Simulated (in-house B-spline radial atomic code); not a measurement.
## Db VI (Db5+): [Xe] 4f14 5d9 5f14 6s2 6p6 9s1 (an excited or competing configuration)

All numbers are computed (Dirac-Hartree-Fock, average of configuration; Fermi nucleus of rms radius 5.95995 fm) with a radial B-spline atomic code at the basis-set limit, not measured.

Effective charges: Z_r = [3n² - l(l+1)]/(2<r>) from the radius, Z_e = n√(-2ε) from the energy, and Slater's rules. Values are occupation-weighted means over j. An effective charge above Z reflects the relativistic contraction of the inner shells.

```csv
shell,electrons,ε (eV),<r> (bohr),Z_r,Z_e,Slater
1s,2,-162120,0.01106,135.62,109.16,104.70
2s,2,-32222,0.04546,131.99,97.33,100.85
2p,6,-26163,0.04407,113.45,87.70,100.85
3s,2,-8621.9,0.1194,113.07,75.52,93.75
3p,6,-6942.7,0.1256,99.53,67.77,93.75
3d,10,-5422.6,0.1174,89.43,59.89,83.85
4s,2,-2470.9,0.2569,93.43,53.90,77.25
4p,6,-1909.8,0.2795,82.28,47.39,77.25
4d,10,-1342.4,0.2923,71.84,39.73,65.85
4f,14,-840.27,0.2803,64.22,31.43,54.45
5s,2,-666.86,0.5189,72.27,35.00,47.35
5p,6,-478.87,0.5849,62.40,29.66,47.35
5d,9,-279.87,0.6753,51.09,22.68,34.20
6s,2,-165.88,1.1,49.10,20.95,16.20
6p,6,-112.62,1.317,40.24,17.26,16.20
5f,14,-103.95,0.8596,36.65,13.82,23.45
9s,1,-18.801,6.584,18.45,10.58,6.00
```

The least bound orbital is 9s1/2 at -18.8 eV, and it is also the most diffuse (<r> = 6.584 bohr). The part-filled 5d shell lies below the filled 5f shell in orbital energy.

Spin-orbit splittings of the orbital energies (j = l + 1/2 above j = l - 1/2 when positive): 2p 7578 eV, 3p 1820 eV, 3d 332.8 eV, 4p 509.9 eV, 4d 88.06 eV, 4f 24.85 eV, 5p 137.1 eV, 5d 20.58 eV, 6p 27.84 eV, 5f 3.706 eV.

For the 1s electron the small component carries 17.5 % of the norm, the zero-frequency Breit interaction raises the level by 822.8 eV, self-energy by 616.3 eV, and vacuum polarisation lowers it by 191 eV.

Timing: the calculation behind this took 1.8 s (wall time) on one thread (processor not recorded).
